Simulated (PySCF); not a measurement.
# AcC from Hartree–Fock to correlated methods

State: quartet, about 0.1 electrons in the 5f shell (Mulliken). Set-up: Ac ANO-RCC-VDZP, C ANO-RCC-VDZP; spin-free X2C with a Gaussian nucleus (PySCF 2.14). De refers to Ac (6d1 7s2) + C in their high-spin ground configurations, without counterpoise correction. The functionals are run spin-unrestricted. A positive dipole means Ac(−)C(+). Levels whose curve was spin-contaminated or gave no clean fit are not listed.

```tsv
Level	Re (Å)	ωe (cm⁻¹)	De (eV)	μ (D)	CPU s a point (SCF and correlation, without the integrals)
ROHF	2.240	656	n/a	-6.43	1.2
ROHF-MP2	2.215	642	n/a	n/a	2.2
ROHF-SCS-MP2	2.224	632	n/a	n/a	n/a
PBE	2.228	620	3.77	-4.98	4.7
r²SCAN	2.224	630	n/a	-5.18	6.2
M06-L	2.233	596	3.39	-5.18	5.8
PBE0	2.210	648	3.46	-5.46	10
MN15	2.226	604	2.86	-5.63	7.7
CAM-B3LYP	2.213	650	3.12	-5.87	74
```

The bond length runs from 2.210 Å (PBE0) to 2.240 Å (ROHF). De spans 2.86 eV (MN15, hybrid meta-GGA) to 3.77 eV (PBE, GGA).

Correlated steps freeze 35 core orbitals. Spin–orbit coupling is left out, which matters for elements this heavy, above all for dissociation energies. With d or f electrons several states lie close, and the lowest PBE0 determinant need not be the measured ground state.

The whole job (state search and all levels along the bond) took about 22 min on 2 threads of Arm Neoverse V2 (shared host), peak memory 2.6 GiB.
